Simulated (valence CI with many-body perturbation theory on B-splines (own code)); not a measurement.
# At IV: key properties

Calculated by relativistic CI+MBPT: four valence electrons over a frozen Dirac-Fock core [Xe] 4f14 5d10, radial functions for each j: 11 s, 11 p, 9 d, 7 f, 5 g, 2 h, 1 i, with the one-electron correlation potential Σ1 (screened to all orders), the two-electron term Σ2, the three-electron term Σ3, Breit, model QED; selected single and double excitations, second order for the rest, scaled by the run's own slope (own B-spline code, finite nucleus).

No measured levels were compared; by estimate levels hold to about 250 cm⁻¹ or 0.2 % of their energy and the worst to 1 %, as in measured heavy ions of charge 2 to 7; those with d or f electrons hold less well. Core correlation moves these levels by up to 15000 cm⁻¹, and in measured spectra 5 to 20 % of such shifts remained as error; rates that hang on mixing are uncertain with them. Among the levels kept, up to 280 cm⁻¹ of a level comes from second order outside the variational space, and about a tenth of that is noise between levels of different J, which matters for small intervals. The list stops below the first excitations out of the core.

Levels are named by their leading jj configuration (3d3/2^4 stands for four electrons in 3d with j = 3/2), which in mixed levels can hold well under half, so a name can repeat and another be missing.

Rates and lifetimes use the calculated energies. Strong lines usually hold to 10 to 20 %, long lifetimes can be off by a factor of two.

(1) What is the ground level?

(2) Among levels below 28.901 eV, which E1 lines absorb most strongly from the ground level?

(3) What are the static dipole polarisabilities of the lowest levels?

(4) Where does the other parity begin?

(5) How well does LS coupling describe the low levels?

Answers

(1) (6s^2 6p1/2^2) J=0, composition 77 % 6s2.6p2 3P + 21 % 6s2.6p2 1S.

(2) to (6s^2 6p1/2 6d3/2) J=1 at 65.27 nm, f = 3.16; to (6s^2 6p1/2 7d3/2) J=1 at 44.53 nm, f = 0.215; to (6s^2 6p1/2 7s) J=1 at 68.27 nm, f = 0.149.

(3) (6s^2 6p1/2^2) J=0 9.43; (6s^2 6p1/2 6p3/2) J=1 10.8 (tensor -0.20); (6s^2 6p1/2 6p3/2) J=2 10.9 (tensor -0.36) bohr³, of which the core gives 1.79.

(4) At (6s 6p1/2^2 6p3/2) J=2, 14.154 eV.

(5) Among the lowest 20 levels the leading LS term, summed over configurations, holds 65 % on average. For single configurations the figures are 57 % in LS and 77 % in jj coupling. Terms mix most in the J = 2 level at 20.627 eV, where the leading one holds 39 %.

Run time: the run behind this took 8.3 min on one thread of Intel Xeon at 2.3 GHz. The host was shared, so the time is rough.
